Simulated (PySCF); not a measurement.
## Rn³⁺: interval between two levels

Rn³⁺ [Xe] 4f14 5d10 6s2 6p3 [4S3/2, M_J = 3/2] → Rn³⁺ [Xe] 4f14 5d10 6s1 6p4 [4P5/2, M_J = 5/2], as a difference of total energies. Computed with PySCF 2.14 in x2c-TZVPall-2c, with the two-component X2C-1e Hamiltonian. Correlated levels: [Kr] 4d10 4f14 frozen; the 24 highest virtual spinors dropped. "Screened" scales the spin-orbit matrix elements by Boettger's factors to mimic the two-electron term; Breit and QED terms are absent.

```csv
method,interval between two levels (cm⁻¹)
GHF (screened spin-orbit),129090
GMP2 (screened spin-orbit),130010
```

The labels give the starting determinants; with spin-orbit coupling the two ends relaxed to ⟨J²⟩ = 3.76, ⟨L²⟩ = 1.71, ⟨S²⟩ = 2.40 and ⟨J²⟩ = 8.77, ⟨L²⟩ = 2.68, ⟨S²⟩ = 3.67.
